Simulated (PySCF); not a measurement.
Members of one series of related molecules.

All values: PBE0/pcSseg-1 (PySCF) at GFN2-xTB geometries, gas phase, one conformer each.

(1) Rank by LUMO energy, highest first.
A. `O=C[C@@H]1C[SiH2][C@H](N[SiH3])C1`
B. `N#C[C@@H]1C[C@H](C=O)C[SiH2]1`
C. `CC(=O)[C@@H]1C[C@H](C=O)C[SiH2]1`
D. `CS[C@@H]1C[C@@H](C=O)C[SiH2]1`

(2) Rank by the lowest IAO charge on any atom, lowest value first.
A. `O=C[C@@H]1C[SiH2][C@H](N[SiH3])C1`
B. `[C@H]1([S@](=O)C)C[C@H](C=O)C[SiH2]1`
C. `[C@H]1(C[SiH2][C@H](C=C)C1)C=O`

(3) Rank by the lowest Hirshfeld charge on any atom, lowest value first.
A. `CC(=O)[C@@H]1C[C@H](C=O)C[SiH2]1`
B. `N#C[C@@H]1C[C@H](C=O)C[SiH2]1`
C. `C[S@@](=O)[C@H]1C[C@H](C=O)C[SiH2]1`
D. `O=C[C@@H]1C[SiH2][C@H](Cl)C1`
E. `O=C[C@@H]1C[SiH2][C@@H](C(=O)O)C1`
F. `C=C(C)[C@@H]1C[C@@H](C=O)C[SiH2]1`

Results:

(1) D (-0.68 eV), C (-0.83 eV), A (-1.02 eV), B (-1.26 eV).

(2) B (-0.909 e), A (-0.675 e), C (-0.545 e).

(3) C (-0.340 e), E (-0.266 e), B (-0.246 e), A (-0.225 e), D (-0.206 e), F (-0.184 e).

All values together:

```json
{"SMILES": "C=C(C)[C@@H]1C[C@@H](C=O)C[SiH2]1", "formula": "C8H14OSi", "μ (D)": "2.08", "HOMO (eV)": "-6.83", "LUMO (eV)": "-0.91", "lowest IAO charge (e)": "-0.538 (C)", "highest IAO charge (e)": "+0.737 (Si)", "lowest Hirshfeld charge (e)": "-0.184 (O)", "highest Hirshfeld charge (e)": "+0.324 (Si)"}
{"SMILES": "C=C[C@@H]1C[C@H](C=O)C[SiH2]1", "formula": "C7H12OSi", "μ (D)": "2.70", "HOMO (eV)": "-6.92", "LUMO (eV)": "-0.86", "lowest IAO charge (e)": "-0.545 (C)", "highest IAO charge (e)": "+0.746 (Si)", "lowest Hirshfeld charge (e)": "-0.191 (O)", "highest Hirshfeld charge (e)": "+0.336 (Si)"}
{"SMILES": "O=C[C@@H]1C[SiH2][C@@H](C(=O)O)C1", "formula": "C6H10O3Si", "μ (D)": "2.82", "HOMO (eV)": "-7.39", "LUMO (eV)": "-0.64", "lowest IAO charge (e)": "-0.547 (C)", "highest IAO charge (e)": "+0.761 (Si)", "lowest Hirshfeld charge (e)": "-0.266 (O)", "highest Hirshfeld charge (e)": "+0.357 (Si)"}
{"SMILES": "C[S@@](=O)[C@H]1C[C@H](C=O)C[SiH2]1", "formula": "C6H12O2SSi", "μ (D)": "5.53", "HOMO (eV)": "-6.86", "LUMO (eV)": "-0.68", "lowest IAO charge (e)": "-0.909 (O)", "highest IAO charge (e)": "+1.090 (S)", "lowest Hirshfeld charge (e)": "-0.340 (O)", "highest Hirshfeld charge (e)": "+0.341 (S)"}
{"SMILES": "CS[C@@H]1C[C@@H](C=O)C[SiH2]1", "formula": "C6H12OSSi", "μ (D)": "4.16", "HOMO (eV)": "-6.34", "LUMO (eV)": "-0.68", "lowest IAO charge (e)": "-0.535 (C)", "highest IAO charge (e)": "+0.734 (Si)", "lowest Hirshfeld charge (e)": "-0.227 (O)", "highest Hirshfeld charge (e)": "+0.332 (Si)"}
{"SMILES": "O=C[C@@H]1C[SiH2][C@H](Cl)C1", "formula": "C5H9ClOSi", "μ (D)": "3.77", "HOMO (eV)": "-7.37", "LUMO (eV)": "-0.64", "lowest IAO charge (e)": "-0.544 (C)", "highest IAO charge (e)": "+0.747 (Si)", "lowest Hirshfeld charge (e)": "-0.206 (O)", "highest Hirshfeld charge (e)": "+0.336 (Si)"}
{"SMILES": "O=C[C@@H]1C[SiH2][C@H](N[SiH3])C1", "formula": "C5H13NOSi2", "μ (D)": "2.64", "HOMO (eV)": "-6.33", "LUMO (eV)": "-1.02", "lowest IAO charge (e)": "-0.675 (N)", "highest IAO charge (e)": "+0.748 (Si)", "lowest Hirshfeld charge (e)": "-0.246 (N)", "highest Hirshfeld charge (e)": "+0.340 (Si)"}
{"SMILES": "CC(=O)[C@@H]1C[C@H](C=O)C[SiH2]1", "formula": "C7H12O2Si", "μ (D)": "2.57", "HOMO (eV)": "-7.20", "LUMO (eV)": "-0.83", "lowest IAO charge (e)": "-0.534 (C)", "highest IAO charge (e)": "+0.751 (Si)", "lowest Hirshfeld charge (e)": "-0.225 (O)", "highest Hirshfeld charge (e)": "+0.323 (Si)"}
{"SMILES": "N#C[C@@H]1C[C@H](C=O)C[SiH2]1", "formula": "C6H9NOSi", "μ (D)": "5.62", "HOMO (eV)": "-7.81", "LUMO (eV)": "-1.26", "lowest IAO charge (e)": "-0.540 (C)", "highest IAO charge (e)": "+0.772 (Si)", "lowest Hirshfeld charge (e)": "-0.246 (N)", "highest Hirshfeld charge (e)": "+0.344 (Si)"}
```

Conformers: `[CH2:1]=[C:2]([CH3:3])[C@@H:4]1[CH2:5][C@@H:6]([CH:7]=[O:8])[CH2:9][SiH2:10]1` with C1–C2–C4–C5 6°, C5–C6–C7–O8 88°, C2–C4–C5–C6 -162°, C4–C5–C6–C7 -64°, C5–C6–C9–Si10 -42°, C6–C9–Si10–C4 19°; `[CH2:1]=[CH:2][C@@H:3]1[CH2:4][C@H:5]([CH:6]=[O:7])[CH2:8][SiH2:9]1` with C1–C2–C3–C4 -139°, C4–C5–C6–O7 -107°, C2–C3–C4–C5 -95°, C3–C4–C5–C6 72°, C4–C5–C8–Si9 43°, C5–C8–Si9–C3 -24°; `[O:1]=[CH:2][C@@H:3]1[CH2:4][SiH2:5][C@@H:6]([C:7](=[O:8])[OH:9])[CH2:10]1` with O1–C2–C3–C4 6°, Si5–C6–C7–O8 94°, C6–C7–O9–H 178°, C2–C3–C4–Si5 -159°, C3–C4–Si5–C6 14°, C4–Si5–C6–C7 -107°, Si5–C6–C10–C3 -36°; `[CH3:1][S@@:2](=[O:3])[C@H:4]1[CH2:5][C@H:6]([CH:7]=[O:8])[CH2:9][SiH2:10]1` with C1–S2–C4–C5 164°, C5–C6–C7–O8 131°, S2–C4–C5–C6 79°, C4–C5–C6–C7 170°, C5–C6–C9–Si10 -38°, C6–C9–Si10–C4 14°; `[CH3:1][S:2][C@@H:3]1[CH2:4][C@@H:5]([CH:6]=[O:7])[CH2:8][SiH2:9]1` with C1–S2–C3–C4 -165°, C4–C5–C6–O7 -133°, S2–C3–C4–C5 -80°, C3–C4–C5–C6 -170°, C4–C5–C8–Si9 38°, C5–C8–Si9–C3 -14°; `[O:1]=[CH:2][C@@H:3]1[CH2:4][SiH2:5][C@H:6]([Cl:7])[CH2:8]1` with O1–C2–C3–C4 -1°, C2–C3–C4–Si5 -77°, C3–C4–Si5–C6 -19°, C4–Si5–C6–Cl7 109°, Si5–C6–C8–C3 34°; `[O:1]=[CH:2][C@@H:3]1[CH2:4][SiH2:5][C@H:6]([NH:7][SiH3:8])[CH2:9]1` with O1–C2–C3–C4 21°, Si5–C6–N7–Si8 103°, C2–C3–C4–Si5 -73°, C3–C4–Si5–C6 -22°, C4–Si5–C6–N7 119°, Si5–C6–C9–C3 29°; `[CH3:1][C:2](=[O:3])[C@@H:4]1[CH2:5][C@H:6]([CH:7]=[O:8])[CH2:9][SiH2:10]1` with C1–C2–C4–C5 -170°, C5–C6–C7–O8 -90°, C2–C4–C5–C6 -92°, C4–C5–C6–C7 61°, C5–C6–C9–Si10 48°, C6–C9–Si10–C4 -26°; `[N:1]#[C:2][C@@H:3]1[CH2:4][C@H:5]([CH:6]=[O:7])[CH2:8][SiH2:9]1` with C4–C5–C6–O7 -89°, C2–C3–C4–C5 -94°, C3–C4–C5–C6 65°, C4–C5–C8–Si9 46°, C5–C8–Si9–C3 -25°.

Time and hardware: 9 timed runs behind this (PBE0/pcSseg-1 NMR shielding; inputs of 17 to 24 atoms) needed 54 s to 2 min of wall time each (median 88 s), on one thread of Arm Neoverse N1. The hosts were shared with other jobs, which can slow a run.
